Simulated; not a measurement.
`C=C[Si](F)(F)Cl` + `NC(=O)[SiH2]Cl` → `F[Si](F)(Cl)[SiH2]Cl` + `C=CC(N)=O`  (formal exchange of groups at the Si–C bond)

Program: an electronic-structure code. Geometries: PBE0-D4/def2-TZVP. ΔE: electronic, gas phase. CBS: MP2 limit from def2 TZ/QZ plus the TZ coupled-cluster correction, frozen cores. Functionals use def2-TZVPP. B3LYP here is the variant with VWN-RPA as its local correlation; programs differ in this. Each species was taken in one conformer, which may not be the lowest.

`C=C[Si](F)(F)Cl`:

```xyz
9

C    -1.099   -1.118   -0.069
C    -0.388   -0.221    0.609
Si    0.823    0.874   -0.213
F     0.836    0.591   -1.769
F     0.453    2.399   -0.021
Cl    2.705    0.625    0.499
H    -1.814   -1.771    0.422
H    -0.995   -1.238   -1.143
H    -0.521   -0.140    1.685
```

`NC(=O)[SiH2]Cl`:

```xyz
9

N    -0.563    1.437    0.230
C    -0.035    0.529   -0.611
O     0.186    0.732   -1.792
Si    0.427   -1.216    0.008
Cl    0.001   -1.431    2.020
H    -0.801    2.355   -0.115
H    -0.725    1.214    1.196
H    -0.367   -2.206   -0.748
H     1.878   -1.414   -0.189
```

`F[Si](F)(Cl)[SiH2]Cl`:

Z-matrix (Å, degrees):
```
Si
F 1 1.585
Cl 1 2.028 2 108.3
F 1 1.583 2 106.8 3 -116.3
Si 1 2.336 2 110.5 3 122.6
Cl 5 2.051 1 107.3 2 -178.1
H 5 1.482 1 109.8 2 -59.5
H 5 1.482 1 110.8 2 62.7
```

`C=CC(N)=O`:

```xyz
10

C    -0.086   -0.320    1.778
C    -0.340    0.217    0.594
C     0.383   -0.256   -0.620
N     0.027    0.378   -1.767
O     1.221   -1.134   -0.595
H    -0.597    0.006    2.675
H     0.655   -1.109    1.859
H    -1.076    1.008    0.483
H     0.477    0.107   -2.623
H    -0.665    1.103   -1.784
```

```
          level  ΔE (kJ/mol)  difference from CCSD(T)/CBS
      r2SCAN-D4         20.9                         -4.1
       B3LYP-D4         21.2                         -3.8
        ωB97M-V         28.0                          3.0
           PBE0         14.3                        -10.7
          B3LYP         21.2                         -3.8
  HF/def2-TZVPP         20.5                         -4.5
CCSD/def2-TZVPP         24.4                         -0.6
  HF/def2-QZVPP         20.8                         -4.2
  MP2/CBS(def2)         29.4                          4.4
 CCSD/CBS(def2)         24.2                         -0.8
    CCSD(T)/CBS         25.0                            0
```

Largest T1 diagnostic among the species: 0.015.

In def2-TZVPP, CCSD(T) changes the Hartree–Fock value by +4.7 kJ/mol (the triples alone add +0.8 kJ/mol) and MP2 changes it by +9.1 kJ/mol.

CCSD(T)/CBS has its own doubt, a few kJ/mol and more with outer-core shells, so smaller differences from it don't rank the levels.

Wall-clock times of runs on species here (8 to 10 atoms): PBE0-D4/def2-TZVPP single point (4 runs), 2.2 to 4.1 s each; r2SCAN-D4/def2-TZVPP single point (4 runs), 3.9 to 6 s each; B97M-V/def2-TZVPP single point (3 runs), 7 to 9.5 s each; MP2/def2-QZVPP single point (4 runs), 19 to 30 s each; PBE0-D4/def2-TZVP relaxation (4 runs), 15 to 44 s each; CCSD(T)/def2-TZVPP single point (4 runs), 1.8 to 3.5 min each. They ran on 4 threads of Arm Neoverse V1 or Arm Neoverse V2 (where recorded). Some hosts were shared with other jobs. The program was a development build.
